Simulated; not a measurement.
Consider the ligand exchange at the Sn–C bond: `C#[C][SnH3]` + `C#CN` → `C#C[NH][SnH3]` + `C#C`.

Isolated molecules relaxed with PBE0-D4/def2-TZVP; ΔE leaves out vibrations. CCSD(T)/CBS is the MP2 limit (def2-TZVPP, def2-QZVPP) plus CCSD(T) − MP2 in def2-TZVPP, frozen cores. This one scheme is used for every species. DFT in def2-TZVPP. def2 core potentials past Kr. For Sn outer-core shells are correlated without core-valence functions, which leaves a few kJ/mol of doubt a bond. One conformer a species, not always the lowest.

```csv
level,ΔE (eV)
B97M-V,0.11
PBE-QIDH,0.16
LC-ωPBE,0.15
MP2/CBS(def2),0.08
```

Problem. What does CCSD(T)/CBS give? (An estimate is asked.)

Solution. Computed: +0.10 eV. The listed levels differ from it by 0.01, 0.06, 0.05, -0.02 eV.

Largest T1 diagnostic among the species: 0.014.

The D4 term adds −0.04 eV with B3LYP and −0.02 eV with PBE0; it sums over pairs of atoms, weighted by their polarisabilities, and B3LYP, whose exchange is more repulsive, gets the larger term. From BLYP to BHLYP (50 % exact exchange), in def2-TZVPP and without D4, ΔE moves by +0.03 eV.

B3LYP here is the variant with VWN-RPA as its local correlation; programs differ in this.

CCSD(T)/CBS has its own doubt, a few kJ/mol and more with outer-core shells, so smaller differences from it don't rank the levels.

Wall times of runs on species here (4 to 9 atoms): PBE0-D4/def2-TZVPP single point (4 runs), 0.4 to 3.7 s each; PBE0-D4/def2-TZVP vibrational analysis (4 runs), 6 s to 2.9 min each. They ran on 2 threads of Arm Neoverse V1 (where recorded). Some hosts were shared, so the times are rough. The program was a development build.
